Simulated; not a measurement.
**Nudged elastic band run: AlFH$_{7}$NSSi$_{2}$**

Input:

```yaml
crystal:
  periodic: [false, false, false]
  atoms:
    - { symbol: "N", position_ang: [0.024747, -2.393256, 0.814017] }
    - { symbol: Al, position_ang: [0.126952, -0.734069, 0.207544] }
    - { symbol: Si, position_ang: [1.190685, 1.046361, 1.580939] }
    - { symbol: F, position_ang: [0.871387, 2.446785, 0.799831] }
    - { symbol: Si, position_ang: [-0.820462, -0.043155, -1.975184] }
    - { symbol: S, position_ang: [-2.011852, 1.743382, -1.596655] }
    - { symbol: H, position_ang: [0.343758, -2.709519, 1.710742] }
    - { symbol: H, position_ang: [-0.386342, -3.163151, 0.319802] }
    - { symbol: H, position_ang: [0.667229, 1.194365, 2.960372] }
    - { symbol: H, position_ang: [2.66754, 0.947065, 1.682447] }
    - { symbol: H, position_ang: [-1.788559, -1.009329, -2.549802] }
    - { symbol: H, position_ang: [0.208538, 0.220918, -3.013652] }
    - { symbol: H, position_ang: [-1.07312, 2.418804, -0.925401] }
basis:
  gaussian: { orbitals: def2-SVP }
hamiltonian:
  xc: hf
neb:
  order_check: false
  images: 5
  f_tol: 0.03
  max_iterations: 60
  final_atoms:
    - { symbol: "N", position_ang: [0.28279808, -2.42508101, 0.66688443] }
    - { symbol: Al, position_ang: [0.00278298, -0.72100316, 0.27929992] }
    - { symbol: Si, position_ang: [0.97692282, 1.07088423, 1.70323702] }
    - { symbol: F, position_ang: [0.60140128, 2.47522749, 0.95489352] }
    - { symbol: Si, position_ang: [-1.29737692, 0.00344742, -1.70140745] }
    - { symbol: S, position_ang: [-0.13409619, 1.5715878, -2.67139223] }
    - { symbol: H, position_ang: [0.83870912, -2.76954189, 1.42748533] }
    - { symbol: H, position_ang: [-0.07363169, -3.19995397, 0.13970131] }
    - { symbol: H, position_ang: [0.40743762, 1.15487278, 3.07010092] }
    - { symbol: H, position_ang: [2.45223165, 1.04207273, 1.84594451] }
    - { symbol: H, position_ang: [-1.43827614, -1.04121313, -2.74571021] }
    - { symbol: H, position_ang: [-2.66378004, 0.48701628, -1.37482093] }
    - { symbol: H, position_ang: [0.06537842, 2.31688543, -1.57921613] }
  initial_path:
    images:
      - { positions_ang: [[0.024747, -2.393256, 0.814017], [0.126952, -0.734069, 0.207544], [1.190685, 1.046361, 1.580939], [0.871387, 2.446785, 0.799831], [-0.820462, -0.043155, -1.975184], [-2.011852, 1.743382, -1.596655], [0.343758, -2.709519, 1.710742], [-0.386342, -3.163151, 0.319802], [0.667229, 1.194365, 2.960372], [2.66754, 0.947065, 1.682447], [-1.788559, -1.009329, -2.549802], [0.208538, 0.220918, -3.013652], [-1.07312, 2.418804, -0.925401]] }
      - { positions_ang: [[0.07002713, -2.37316595, 0.78323354], [0.14142427, -0.64569039, 0.1869099], [1.21463625, 1.07958137, 1.53383829], [0.99669297, 2.51928318, 0.76760313], [-0.84290342, 0.03147669, -1.94034786], [-2.13128937, 1.7259884, -1.53330335], [-0.06151586, -2.65418424, 1.40327963], [-0.07248137, -3.0553852, 0.19083012], [0.67281108, 1.20287746, 2.91706421], [2.68319101, 0.88845239, 1.65613204], [-1.70696926, -1.00059914, -2.51652245], [0.25723738, -0.22254085, -2.5250781], [-1.2003598, 2.46910729, -0.9086391]] }
      - { positions_ang: [[0.11530726, -2.3530759, 0.75245008], [0.15589653, -0.55731179, 0.16627581], [1.23858751, 1.11280173, 1.48673757], [1.12199894, 2.59178136, 0.73537526], [-0.86534483, 0.10610837, -1.90551171], [-2.25072674, 1.7085948, -1.46995171], [-0.46678973, -2.59884948, 1.09581727], [0.24137926, -2.94761941, 0.06185823], [0.67839316, 1.21138992, 2.87375641], [2.69884202, 0.82983978, 1.62981707], [-1.62537953, -0.99186928, -2.48324289], [0.30593675, -0.66599969, -2.03650419], [-1.3275996, 2.51941057, -0.89187719]] }
      - { positions_ang: [[0.16058739, -2.33298586, 0.72166661], [0.1703688, -0.46893318, 0.14564171], [1.26253876, 1.1460221, 1.43963686], [1.24730491, 2.66427955, 0.70314739], [-0.88778625, 0.18074006, -1.87067557], [-2.37016411, 1.69120121, -1.40660006], [-0.87206359, -2.54351472, 0.7883549], [0.55523989, -2.83985361, -0.06711365], [0.68397524, 1.21990238, 2.83044862], [2.71449303, 0.77122718, 1.60350211], [-1.54378979, -0.98313943, -2.44996334], [0.35463613, -1.10945854, -1.54793029], [-1.45483941, 2.56971386, -0.87511529]] }
      - { positions_ang: [[0.20132429, -2.36368424, 0.70340589], [0.11450686, -0.5529565, 0.19019445], [1.16733345, 1.12097614, 1.52750358], [1.0320037, 2.60126219, 0.78706276], [-1.02431647, 0.12164251, -1.81425286], [-1.62480813, 1.65133007, -1.82819745], [-0.30180602, -2.61885711, 1.00139838], [0.34561603, -2.95988706, 0.00182467], [0.59179603, 1.19822585, 2.91033272], [2.62707257, 0.86150903, 1.68431624], [-1.50861857, -1.00249733, -2.54854563], [-0.65150259, -0.57730027, -1.49022717], [-0.94810013, 2.48543772, -1.10981557]] }
      - { positions_ang: [[0.24206119, -2.39438263, 0.68514516], [0.05864492, -0.63697983, 0.23474718], [1.07212813, 1.09593019, 1.6153703], [0.81670249, 2.53824484, 0.87097814], [-1.16084669, 0.06254497, -1.75783016], [-0.87945216, 1.61145894, -2.24979484], [0.26845155, -2.6941995, 1.21444185], [0.13599217, -3.07992052, 0.07076299], [0.49961682, 1.17654931, 2.99021682], [2.53965211, 0.95179088, 1.76513038], [-1.47344736, -1.02185523, -2.64712792], [-1.65764132, -0.04514199, -1.43252405], [-0.44136085, 2.40116157, -1.34451585]] }
      - { positions_ang: [[0.28279808, -2.42508101, 0.66688443], [0.00278298, -0.72100316, 0.27929992], [0.97692282, 1.07088423, 1.70323702], [0.60140128, 2.47522749, 0.95489352], [-1.29737692, 0.00344742, -1.70140745], [-0.13409619, 1.5715878, -2.67139223], [0.83870912, -2.76954189, 1.42748533], [-0.07363169, -3.19995397, 0.13970131], [0.40743762, 1.15487278, 3.07010092], [2.45223165, 1.04207273, 1.84594451], [-1.43827614, -1.04121313, -2.74571021], [-2.66378004, 0.48701628, -1.37482093], [0.06537842, 2.31688543, -1.57921613]] }
```

Run as:

```bash
$ dft run input.yaml --threads 2 --pin off --max-ram 3072MiB --backend cpu --events-out ev --progress --plain --runs-dir out
```

Output, in part (warnings, iteration lines):

```
NEB end point (image 0): max|allowed force component| = 1.229e-2 eV/Å (the criterion of neb.relax_end_points is 1.000e-2)
NEB end point (image 6): max|allowed force component| = 1.768e-2 eV/Å (the criterion of neb.relax_end_points is 1.000e-2)
NEB iter   1: max|band force component| = 1.505e2 eV/Å  barrier→ = 54.6714 eV  barrier← = 54.6718 eV  Δτ_max = 0.2000 Å  (375 SCF iters)
NEB iter   2: max|band force component| = 5.049e1 eV/Å  barrier→ = 20.6793 eV  barrier← = 20.6797 eV  Δτ_max = 0.2000 Å  (206 SCF iters)
NEB iter   3: max|band force component| = 2.900e1 eV/Å  barrier→ = 8.9329 eV  barrier← = 8.9332 eV  Δτ_max = 0.2000 Å  (188 SCF iters)
NEB iter   4: max|band force component| = 1.429e1 eV/Å  barrier→ = 5.1419 eV  barrier← = 5.1422 eV  Δτ_max = 0.2000 Å  (179 SCF iters)
NEB iter   5: max|band force component| = 7.815e0 eV/Å  barrier→ = 3.4575 eV  barrier← = 3.4578 eV  Δτ_max = 0.2000 Å  (174 SCF iters)
NEB iter   6: max|band force component| = 4.219e0 eV/Å  barrier→ = 2.3130 eV  barrier← = 2.3134 eV  Δτ_max = 0.2000 Å  (167 SCF iters)
NEB iter   7: max|band force component| = 2.350e0 eV/Å  barrier→ = 2.6881 eV  barrier← = 2.6884 eV  Δτ_max = 0.2000 Å  (166 SCF iters)
NEB iter   8: max|band force component| = 2.349e0 eV/Å  barrier→ = 3.0117 eV  barrier← = 3.0120 eV  Δτ_max = 0.1016 Å  (167 SCF iters)
NEB iter   9: max|band force component| = 1.975e0 eV/Å  barrier→ = 2.9398 eV  barrier← = 2.9402 eV  Δτ_max = 0.1010 Å  (166 SCF iters)
NEB iter  10: max|band force component| = 1.822e0 eV/Å  barrier→ = 2.8291 eV  barrier← = 2.8294 eV  Δτ_max = 0.2000 Å  (168 SCF iters)
NEB iter  11: max|band force component| = 1.660e0 eV/Å  barrier→ = 2.5795 eV  barrier← = 2.5799 eV  Δτ_max = 0.2000 Å  (164 SCF iters)
NEB iter  12: max|band force component| = 1.076e0 eV/Å  barrier→ = 2.1519 eV  barrier← = 2.1523 eV  Δτ_max = 0.1972 Å  (163 SCF iters)
NEB iter  13: max|band force component| = 9.381e-1 eV/Å  barrier→ = 1.8931 eV  barrier← = 1.8934 eV  Δτ_max = 0.1945 Å  (165 SCF iters)
NEB iter  14: max|band force component| = 1.790e0 eV/Å  barrier→ = 1.7409 eV  barrier← = 1.7412 eV  Δτ_max = 0.1020 Å  (165 SCF iters)
NEB iter  15: max|band force component| = 4.579e-1 eV/Å  barrier→ = 1.6577 eV  barrier← = 1.6581 eV  CI = image 3  Δτ_max = 0.1979 Å  (167 SCF iters)
NEB iter  16: max|band force component| = 7.536e-1 eV/Å  barrier→ = 1.7058 eV  barrier← = 1.7061 eV  CI = image 3  Δτ_max = 0.1015 Å  (168 SCF iters)
NEB iter  17: max|band force component| = 8.104e-1 eV/Å  barrier→ = 1.7351 eV  barrier← = 1.7355 eV  CI = image 3  Δτ_max = 0.1000 Å  (168 SCF iters)
NEB iter  18: max|band force component| = 1.001e0 eV/Å  barrier→ = 1.7665 eV  barrier← = 1.7669 eV  CI = image 3  Δτ_max = 0.0989 Å  (167 SCF iters)
NEB iter  19: max|band force component| = 1.011e0 eV/Å  barrier→ = 1.7425 eV  barrier← = 1.7429 eV  CI = image 3  Δτ_max = 0.1964 Å  (171 SCF iters)
NEB iter  20: max|band force component| = 8.025e-1 eV/Å  barrier→ = 1.6595 eV  barrier← = 1.6599 eV  CI = image 3  Δτ_max = 0.1545 Å  (168 SCF iters)
NEB iter  21: max|band force component| = 5.617e-1 eV/Å  barrier→ = 1.5935 eV  barrier← = 1.5939 eV  CI = image 3  Δτ_max = 0.1996 Å  (167 SCF iters)
NEB iter  22: max|band force component| = 2.491e0 eV/Å  barrier→ = 1.7301 eV  barrier← = 1.7305 eV  CI = image 4  Δτ_max = 0.1015 Å  (166 SCF iters)
NEB iter  23: max|band force component| = 2.362e0 eV/Å  barrier→ = 1.6808 eV  barrier← = 1.6812 eV  CI = image 4  Δτ_max = 0.2000 Å  (166 SCF iters)
NEB iter  24: max|band force component| = 1.918e0 eV/Å  barrier→ = 1.6682 eV  barrier← = 1.6686 eV  CI = image 4  Δτ_max = 0.1964 Å  (168 SCF iters)
NEB iter  25: max|band force component| = 2.060e0 eV/Å  barrier→ = 1.6696 eV  barrier← = 1.6700 eV  CI = image 4  Δτ_max = 0.2000 Å  (167 SCF iters)
NEB iter  26: max|band force component| = 1.862e0 eV/Å  barrier→ = 1.7885 eV  barrier← = 1.7889 eV  CI = image 4  Δτ_max = 0.2000 Å  (168 SCF iters)
NEB iter  27: max|band force component| = 1.918e0 eV/Å  barrier→ = 1.9062 eV  barrier← = 1.9066 eV  CI = image 4  Δτ_max = 0.2000 Å  (169 SCF iters)
NEB iter  28: max|band force component| = 1.711e0 eV/Å  barrier→ = 2.0753 eV  barrier← = 2.0756 eV  CI = image 4  Δτ_max = 0.2000 Å  (168 SCF iters)
NEB iter  29: max|band force component| = 1.640e0 eV/Å  barrier→ = 2.1485 eV  barrier← = 2.1489 eV  CI = image 4  Δτ_max = 0.2000 Å  (168 SCF iters)
NEB iter  30: max|band force component| = 1.460e0 eV/Å  barrier→ = 2.2430 eV  barrier← = 2.2434 eV  CI = image 4  Δτ_max = 0.2000 Å  (166 SCF iters)
NEB iter  31: max|band force component| = 1.344e0 eV/Å  barrier→ = 2.3385 eV  barrier← = 2.3389 eV  CI = image 4  Δτ_max = 0.2000 Å  (166 SCF iters)
NEB iter  32: max|band force component| = 8.945e-1 eV/Å  barrier→ = 2.5086 eV  barrier← = 2.5090 eV  CI = image 4  Δτ_max = 0.2000 Å  (169 SCF iters)
NEB iter  33: max|band force component| = 7.230e-1 eV/Å  barrier→ = 2.4438 eV  barrier← = 2.4442 eV  CI = image 4  Δτ_max = 0.1006 Å  (169 SCF iters)
NEB iter  34: max|band force component| = 6.828e-1 eV/Å  barrier→ = 2.4054 eV  barrier← = 2.4058 eV  CI = image 4  Δτ_max = 0.0994 Å  (169 SCF iters)
NEB iter  35: max|band force component| = 6.608e-1 eV/Å  barrier→ = 2.3793 eV  barrier← = 2.3797 eV  CI = image 4  Δτ_max = 0.0996 Å  (172 SCF iters)
NEB iter  36: max|band force component| = 6.922e-1 eV/Å  barrier→ = 2.3532 eV  barrier← = 2.3536 eV  CI = image 4  Δτ_max = 0.0500 Å  (173 SCF iters)
NEB iter  37: max|band force component| = 5.856e-1 eV/Å  barrier→ = 2.3393 eV  barrier← = 2.3397 eV  CI = image 4  Δτ_max = 0.0501 Å  (172 SCF iters)
NEB iter  38: max|band force component| = 5.472e-1 eV/Å  barrier→ = 2.3258 eV  barrier← = 2.3262 eV  CI = image 4  Δτ_max = 0.0500 Å  (171 SCF iters)
NEB iter  39: max|band force component| = 5.134e-1 eV/Å  barrier→ = 2.3123 eV  barrier← = 2.3127 eV  CI = image 4  Δτ_max = 0.0501 Å  (172 SCF iters)
NEB iter  40: max|band force component| = 4.844e-1 eV/Å  barrier→ = 2.2993 eV  barrier← = 2.2997 eV  CI = image 4  Δτ_max = 0.1003 Å  (174 SCF iters)
NEB iter  41: max|band force component| = 4.406e-1 eV/Å  barrier→ = 2.2830 eV  barrier← = 2.2833 eV  CI = image 4  Δτ_max = 0.1596 Å  (169 SCF iters)
NEB iter  42: max|band force component| = 4.676e-1 eV/Å  barrier→ = 2.2782 eV  barrier← = 2.2786 eV  CI = image 4  Δτ_max = 0.1666 Å  (169 SCF iters)
NEB iter  43: max|band force component| = 5.166e-1 eV/Å  barrier→ = 2.2465 eV  barrier← = 2.2468 eV  CI = image 4  Δτ_max = 0.0496 Å  (165 SCF iters)
NEB iter  44: max|band force component| = 3.612e-1 eV/Å  barrier→ = 2.2493 eV  barrier← = 2.2497 eV  CI = image 4  Δτ_max = 0.0835 Å  (172 SCF iters)
NEB iter  45: max|band force component| = 2.812e-1 eV/Å  barrier→ = 2.2369 eV  barrier← = 2.2373 eV  CI = image 4  Δτ_max = 0.0708 Å  (164 SCF iters)
NEB iter  46: max|band force component| = 2.223e-1 eV/Å  barrier→ = 2.2294 eV  barrier← = 2.2297 eV  CI = image 4  Δτ_max = 0.0838 Å  (173 SCF iters)
NEB iter  47: max|band force component| = 2.073e-1 eV/Å  barrier→ = 2.2239 eV  barrier← = 2.2243 eV  CI = image 4  Δτ_max = 0.0835 Å  (166 SCF iters)
NEB iter  48: max|band force component| = 1.566e-1 eV/Å  barrier→ = 2.2190 eV  barrier← = 2.2194 eV  CI = image 4  Δτ_max = 0.0837 Å  (162 SCF iters)
NEB iter  49: max|band force component| = 1.724e-1 eV/Å  barrier→ = 2.2142 eV  barrier← = 2.2146 eV  CI = image 4  Δτ_max = 0.0424 Å  (161 SCF iters)
NEB iter  50: max|band force component| = 2.157e-1 eV/Å  barrier→ = 2.2101 eV  barrier← = 2.2105 eV  CI = image 4  Δτ_max = 0.0212 Å  (164 SCF iters)
NEB iter  51: max|band force component| = 2.033e-1 eV/Å  barrier→ = 2.2084 eV  barrier← = 2.2087 eV  CI = image 4  Δτ_max = 0.0212 Å  (172 SCF iters)
NEB iter  52: max|band force component| = 1.686e-1 eV/Å  barrier→ = 2.2100 eV  barrier← = 2.2103 eV  CI = image 4  Δτ_max = 0.0212 Å  (158 SCF iters)
NEB iter  53: max|band force component| = 1.391e-1 eV/Å  barrier→ = 2.2106 eV  barrier← = 2.2110 eV  CI = image 4  Δτ_max = 0.0106 Å  (168 SCF iters)
NEB iter  54: max|band force component| = 1.250e-1 eV/Å  barrier→ = 2.2098 eV  barrier← = 2.2102 eV  CI = image 4  Δτ_max = 0.0106 Å  (138 SCF iters)
NEB iter  55: max|band force component| = 1.128e-1 eV/Å  barrier→ = 2.2086 eV  barrier← = 2.2090 eV  CI = image 4  Δτ_max = 0.0106 Å  (141 SCF iters)
NEB iter  56: max|band force component| = 1.007e-1 eV/Å  barrier→ = 2.2076 eV  barrier← = 2.2079 eV  CI = image 4  Δτ_max = 0.0106 Å  (138 SCF iters)
NEB iter  57: max|band force component| = 9.281e-2 eV/Å  barrier→ = 2.2066 eV  barrier← = 2.2070 eV  CI = image 4  Δτ_max = 0.0106 Å  (136 SCF iters)
NEB iter  58: max|band force component| = 7.791e-2 eV/Å  barrier→ = 2.2058 eV  barrier← = 2.2061 eV  CI = image 4  Δτ_max = 0.0213 Å  (137 SCF iters)
NEB iter  59: max|band force component| = 8.850e-2 eV/Å  barrier→ = 2.2042 eV  barrier← = 2.2046 eV  CI = image 4  Δτ_max = 0.0213 Å  (158 SCF iters)
NEB iter  60: max|band force component| = 9.681e-2 eV/Å  barrier→ = 2.2029 eV  barrier← = 2.2033 eV  CI = image 4  Δτ_max = 0.0106 Å  (169 SCF iters)
Error: NEB band did not converge after 60 iterations: max|band force component| = 9.68e-2 eV/Å (threshold 3.0e-2); raise `neb.max_iterations` in a new run, which can start from the last band evaluated (`neb.initial_path`, with `crystal.atoms` and `neb.final_atoms` set to its first and last images), …
```

It did not converge within its limit. The band didn't meet its force threshold, so its energies are provisional: the largest band force was still 0.10 eV/Å, and over the last iterations the top stayed at 2.21 eV. Neighbouring images lie up to 3.3 Å apart, so the band is torn or far too coarse.

Final band:

```
image  path coordinate (Å)  energy (kJ/mol)
    0                 0.00              0.0
    1                 3.34              0.4
    2                 6.68            109.2
    3                10.01             56.4
    4                13.35            212.5
    5                15.19              9.6
    6                17.03              0.0
```

The run took 12 min on 2 threads of Arm Neoverse V1, on a shared host, peak memory 0.37 GiB.
